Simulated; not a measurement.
Results of a calculation; reference values are marked as such.
Species: Th53+. Configuration: [Kr] 4d1.

Level of theory: scalar-relativistic Kohn-Sham, SCAN, spin-polarised, spherical densities, finite nucleus; open shells are filled with parallel spins first (spin-orbit coupling, left out, can overturn this in heavy ions); meta-GGA in the generalised Kohn-Sham scheme; Fermi nuclear charge, rms radius 5.7848 fm (a radial shooting solver on a logarithmic mesh with Libxc functionals).

Energy parts (hartree):
| part | energy |
|---|---|
| total | -24323.3298 |
| kinetic | 28658.8156 |
| electron-nucleus | -57213.0839 |
| Hartree | 4570.2695 |
| exchange-correlation | -339.3309 |

Orbitals (lengths in bohr, moments of r in powers of bohr; r(90%) holds 90 % of the orbital's charge):
\begin{tabular}{lrrrrr}
orbital & occ. & eigenvalue (hartree) & <r> & <r^2> & r(90%) \\ \hline
1s up & 1 & -4148.484 & 0.01410 & 0.0002786 & 0.0261 \\
1s down & 1 & -4148.480 & 0.01410 & 0.0002786 & 0.0261 \\
2s up & 1 & -855.8129 & 0.05916 & 0.004163 & 0.0923 \\
2s down & 1 & -855.7592 & 0.05916 & 0.004163 & 0.0923 \\
2p up & 3 & -733.5492 & 0.05480 & 0.003679 & 0.0896 \\
2p down & 3 & -733.4980 & 0.05480 & 0.003679 & 0.0896 \\
3s up & 1 & -289.4499 & 0.1507 & 0.02599 & 0.221 \\
3s down & 1 & -289.4178 & 0.1507 & 0.02598 & 0.221 \\
3p up & 3 & -254.8625 & 0.1537 & 0.02739 & 0.229 \\
3p down & 3 & -254.8239 & 0.1537 & 0.02738 & 0.229 \\
3d up & 5 & -224.7454 & 0.1392 & 0.02254 & 0.214 \\
3d down & 5 & -224.6870 & 0.1392 & 0.02253 & 0.214 \\
4s up & 1 & -135.9991 & 0.3026 & 0.1030 & 0.428 \\
4s down & 1 & -135.7814 & 0.3027 & 0.1030 & 0.428 \\
4p up & 3 & -123.1950 & 0.3154 & 0.1126 & 0.450 \\
4p down & 3 & -122.9828 & 0.3155 & 0.1127 & 0.450 \\
4d up & 1 & -111.1230 & 0.3124 & 0.1116 & 0.454 \\
\end{tabular}

The highest occupied level is 4d up at -3023.8 eV. Spin moment in Bohr magnetons: 1. The spin density at the nucleus is -18.45 e/bohr^3 (1s -5.65, 2s -20.62, 3s 2.24, 4s 5.59). Summed over all electrons, <r^2> = 1.466 bohr^2, which gives a Langevin (diamagnetic) susceptibility term of -1.16 x 10^-6 cm^3/mol.

Empty levels of this run are not shown, since the potential may be unsettled where no density lies.

The calculation behind this needed 0.27 s of wall time on one thread (processor not recorded).
